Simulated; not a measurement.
`CC(F)[O][GaH][NH2]` + `[F][SnH3]` → `C[CH](F)[SnH2][F]` + `[NH2][GaH][OH]`  (formal exchange of groups at a C–O bond)

Program: an electronic-structure code. Geometries: PBE0-D4/def2-TZVP. ΔE: electronic, gas phase. CBS: MP2 limit from def2 TZ/QZ plus the TZ coupled-cluster correction, frozen cores. DFT in def2-TZVPP. B3LYP here is the variant with VWN-RPA as its local correlation; programs differ in this. def2 core potentials past Kr. For Ga, Sn outer-core shells are correlated without core-valence functions, which leaves a few kJ/mol of doubt a bond. Scalar relativity is left out up to krypton. Each species was taken in one conformer, which may not be the lowest.

`CC(F)[O][GaH][NH2]`:

Cartesian coordinates in Å:
```
C -1.298 1.644 -0.043
C 0.169 1.345 0.136
F 0.411 1.233 1.517
O 0.584 0.208 -0.484
Ga 0.303 -1.423 0.244
N 1.346 -2.629 -0.595
H -1.569 2.566 0.473
H -1.896 0.825 0.362
H -1.519 1.752 -1.106
H 0.797 2.180 -0.200
H -0.735 -1.725 1.349
H 1.379 -3.607 -0.367
H 2.029 -2.368 -1.285
```

`[F][SnH3]`:

```xyz
5

F    -0.531    0.989    1.407
Sn    0.037   -0.069   -0.098
H     1.212    0.882   -0.878
H    -1.374   -0.305   -1.018
H     0.656   -1.498    0.586
```

`C[CH](F)[SnH2][F]`:

```xyz
11

C    -1.052    1.031   -0.126
C     0.101    0.312   -0.775
F     1.126    1.214   -1.049
Sn    0.916   -1.256    0.490
F     0.344   -0.729    2.259
H    -1.388    1.852   -0.765
H    -0.778    1.431    0.851
H    -1.889    0.343    0.017
H    -0.200   -0.124   -1.733
H     2.616   -1.282    0.565
H     0.204   -2.792    0.265
```

`[NH2][GaH][OH]`:

Z-matrix (Å, degrees):
```
N
Ga 1 1.813
H 1 1.005 2 123.2
H 1 1.005 2 124.9 3 180.0
O 2 1.789 1 117.7 3 -180.0
H 2 1.547 1 124.0 3 0.0
H 5 0.959 2 114.5 1 0.0
```

| level | ΔE (kJ/mol) | difference from CCSD(T)/CBS |
| --- | --- | --- |
| r2SCAN-D4 | 11.1 | 11.7 |
| B3LYP-D4 | 9.0 | 9.6 |
| ωB97X-V | 14.1 | 14.7 |
| B3LYP | 8.0 | 8.6 |
| HF/def2-TZVPP | 29.8 | 30.4 |
| SCS-MP2/def2-TZVPP | 6.6 | 7.2 |
| HF/def2-QZVPP | 29.0 | 29.6 |
| MP2/def2-QZVPP | -3.8 | -3.2 |
| SCS-MP2/def2-QZVPP | 0.7 | 1.3 |
| MP2/CBS(def2) | -7.9 | -7.3 |
| CCSD(T)/CBS | -0.6 | 0 |

Largest T1 diagnostic among the species: 0.014.

In def2-TZVPP, CCSD(T) changes the Hartree–Fock value by −20.1 kJ/mol (the triples alone add −1.6 kJ/mol) and MP2 changes it by −27.4 kJ/mol. From PBE to PBE0 (25 % exact exchange), in def2-TZVPP and without D4, ΔE moves by +6.2 kJ/mol.

CCSD(T)/CBS has its own doubt, a few kJ/mol and more with outer-core shells, so smaller differences from it don't rank the levels.

Wall times of runs on species here (5 to 13 atoms): PBE0-D4/def2-TZVPP single point (4 runs), 0.85 to 7.5 s each on 2 to 4 threads, plus one NVIDIA H100 GPU for one of the runs; B3LYP-D4/def2-TZVPP single point (4 runs), 1.2 to 6.5 s each on 2 to 4 threads, plus one NVIDIA H100 GPU for one of the runs; CCSD(T)/def2-TZVPP single point (4 runs), 7.5 s to 6.6 min each on 2 to 4 threads, plus one NVIDIA H100 GPU for one of the runs; PBE0-D4/def2-TZVP vibrational analysis (3 runs), 22 s to 1.9 min each on 2 threads, plus one NVIDIA H100 GPU for one of the runs. They ran on AMD EPYC 7R13 or Arm Neoverse V1 (where recorded). Some hosts and some GPUs were shared, so the times are rough. The program was a development build.
